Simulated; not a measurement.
Species: K3+. Configuration: [Ne] 3s2 3p4.

Method: scalar-relativistic Kohn-Sham, PBEsol, spin-polarised, spherical densities, point nucleus; open shells are filled with parallel spins first; computed with a radial shooting solver on a logarithmic mesh with Libxc functionals.

Energy parts (eV):
| part | energy |
|---|---|
| total | -16280.259 |
| kinetic | 16378.069 |
| electron-nucleus | -38134.811 |
| Hartree | 6330.855 |
| exchange-correlation | -854.372 |

Orbitals (lengths in bohr, moments of r in powers of bohr; r(max) is where P^2 peaks; r(90%) holds 90 % of the orbital's charge):
\begin{tabular}{lrrrrrr}
orbital & occ. & eigenvalue (eV) & <r> & <r^2> & r(90%) & r(max) \\ \hline
1s up & 1 & -3561.245 & 0.08113 & 0.008853 & 0.145 & 0.05307 \\
1s down & 1 & -3560.663 & 0.08112 & 0.008851 & 0.145 & 0.05307 \\
2s up & 1 & -395.3979 & 0.3877 & 0.1782 & 0.604 & 0.3182 \\
2s down & 1 & -394.8654 & 0.3875 & 0.1779 & 0.604 & 0.3183 \\
2p up & 3 & -322.7180 & 0.3502 & 0.1520 & 0.579 & 0.2623 \\
2p down & 3 & -321.9795 & 0.3500 & 0.1518 & 0.578 & 0.2625 \\
3s up & 1 & -73.5117 & 1.199 & 1.646 & 1.78 & 1.051 \\
3s down & 1 & -70.5881 & 1.205 & 1.668 & 1.79 & 1.052 \\
3p up & 3 & -55.8990 & 1.288 & 1.927 & 1.95 & 1.104 \\
3p down & 1 & -53.1046 & 1.301 & 1.974 & 1.98 & 1.107 \\
\end{tabular}

The highest occupied level is 3p down at -53.105 eV. The density falls to 0.001 e/bohr^3 at r = 2.89 bohr. For comparison, the ionisation energy in NIST's Atomic Spectra Database is 60.92 eV (semi-empirical). In exact Kohn-Sham theory the highest level is minus the ionisation energy, but local and semilocal functionals leave it too shallow, through self-interaction and a potential that decays too fast; potentials with the right tail come closer. Spin moment in Bohr magnetons: 2. Summed over all electrons, <r^2> = 12.36 bohr^2, which gives a Langevin (diamagnetic) susceptibility term of -9.79 x 10^-6 cm^3/mol.

Timing: the calculation behind this took 0.1 s (wall time) on one thread (processor not recorded).
